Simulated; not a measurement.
Fr75+, configuration [Ne] 3s2 (the NIST ground configuration).

Method: scalar-relativistic Kohn-Sham, PBE, spin-polarised, spherical densities, point nucleus; computed with a radial shooting solver on a logarithmic mesh with Libxc functionals.

Energy parts (eV):
total: -454168.70
kinetic: 548523.15
electron-nucleus: -1029360.92
Hartree: 31550.45
exchange-correlation: -4881.38

Orbitals (lengths in bohr, moments of r in powers of bohr; <r^-3> diverges for s and p1/2; r(max) is where P^2 peaks; r(90%) holds 90 % of the orbital's charge):
| orbital | occ. | eigenvalue (eV) | <1/r> | r(max) | <r^-3> | r(90%) |
|---|---|---|---|---|---|---|
| 1s | 2 | -108610.9 | 111.7 | 0.008939 | - | 0.0272 |
| 2s | 2 | -25380.31 | 26.61 | 0.05215 | - | 0.0955 |
| 2p | 6 | -22543.63 | 22.80 | 0.04385 | 38760 | 0.0916 |
| 3s | 2 | -10395.26 | 10.71 | 0.1408 | - | 0.216 |
| 3p | 0 | -9571.799 | 9.621 | 0.1401 | 11250 | 0.219 |
| 3d | 0 | -8997.866 | 8.989 | 0.1113 | 1366 | 0.199 |
| 4s | 0 | -5581.132 | 5.694 | 0.2785 | - | 0.388 |

The highest occupied level is 3s at -10395.3 eV. The density falls to 0.001 e/bohr^3 at r = 0.44 bohr.

Run on one thread of a shared host, so times are rough (Arm Neoverse N1): 0.18 s of CPU time, 0.18 s wall, 13 iterations on 2476 mesh points.
